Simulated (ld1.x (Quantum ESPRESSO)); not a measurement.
**Plane-wave convergence, TM potential for Ti**

Ti, norm-conserving Troullier–Martins (Kleinman–Bylander form), made with ld1.x (Quantum ESPRESSO) 7.5 (PBE, scalar-relativistic). Core [Ne], reference 3s2 3p6 3d2 4s1.5 4p0 (charge +0.5). Waves: 3s (bound): rc 1.65 bohr; 3p (bound): rc 1.75 bohr; 3d (bound): rc 1.95 bohr. Local part: all-electron potential smoothed inside 1.25 bohr (lloc = -1). Core correction: none.

Occupied shells without a wave of their own: 4s. They enter only through the test configuration that unscreens the potential.

The pseudo-atom Hamiltonian at the reference potential is diagonalised in spherical Bessel functions j_l(qr) that vanish at 20 bohr, with q² up to the cutoff. All-electron valence levels (Ry): 3s -4.8578, 4s -0.5378, 3p -3.1109, 4p -0.2887, 3d -0.5622.

Task: How do the lowest levels (Ry) of each channel move with the cutoff, and are there ghosts?

Result:

```json
{"cutoff (Ry)": "8", "s #1": "-4.7601", "s #2": "-0.5280", "p #1": "-1.9247", "p #2": "-0.2077", "p #3": "-0.0278", "d #1": "-0.1139", "f #1": "0.0256", "Σ f·Δε (mRy)": "8258.8"}
{"cutoff (Ry)": "12", "s #1": "-4.8363", "s #2": "-0.5536", "p #1": "-2.4691", "p #2": "-0.2431", "p #3": "-0.0373", "d #1": "-0.1349", "f #1": "0.0256", "Σ f·Δε (mRy)": "4759.7"}
{"cutoff (Ry)": "21", "s #1": "-4.8433", "s #2": "-0.5597", "p #1": "-2.9849", "p #2": "-0.2785", "p #3": "-0.0457", "d #1": "-0.2289", "f #1": "0.0256", "Σ f·Δε (mRy)": "1453.5"}
{"cutoff (Ry)": "30", "s #1": "-4.8536", "s #2": "-0.5598", "p #1": "-3.0963", "p #2": "-0.2875", "p #3": "-0.0477", "d #1": "-0.3766", "f #1": "0.0256", "Σ f·Δε (mRy)": "468.6"}
{"cutoff (Ry)": "45", "s #1": "-4.8571", "s #2": "-0.5603", "p #1": "-3.1105", "p #2": "-0.2890", "p #3": "-0.0481", "d #1": "-0.5411", "f #1": "0.0256", "Σ f·Δε (mRy)": "46.8"}
{"cutoff (Ry)": "55", "s #1": "-4.8573", "s #2": "-0.5607", "p #1": "-3.1106", "p #2": "-0.2890", "p #3": "-0.0481", "d #1": "-0.5600", "f #1": "0.0256", "Σ f·Δε (mRy)": "7.6"}
{"cutoff (Ry)": "80", "s #1": "-4.8578", "s #2": "-0.5610", "p #1": "-3.1109", "p #2": "-0.2890", "p #3": "-0.0481", "d #1": "-0.5621", "f #1": "0.0256", "Σ f·Δε (mRy)": "0.5"}
{"cutoff (Ry)": "100", "s #1": "-4.8578", "s #2": "-0.5610", "p #1": "-3.1109", "p #2": "-0.2890", "p #3": "-0.0481", "d #1": "-0.5621", "f #1": "0.0256", "Σ f·Δε (mRy)": "0.2"}
{"cutoff (Ry)": "400", "s #1": "-4.8578", "s #2": "-0.5610", "p #1": "-3.1109", "p #2": "-0.2890", "p #3": "-0.0481", "d #1": "-0.5622", "f #1": "0.0256", "Σ f·Δε (mRy)": "0.0"}
```

Result: no extra level below or beside the all-electron valence levels (s, p, d, f tested); 10 mRy is reached at 55 Ry and 1 mRy at 80 Ry.

The potential misses its own reference levels by up to 0.3 eV. Its largest configuration-test error is -1124 meV.

The calculation behind this needed 3.9 s (wall time) on one thread (processor not recorded).
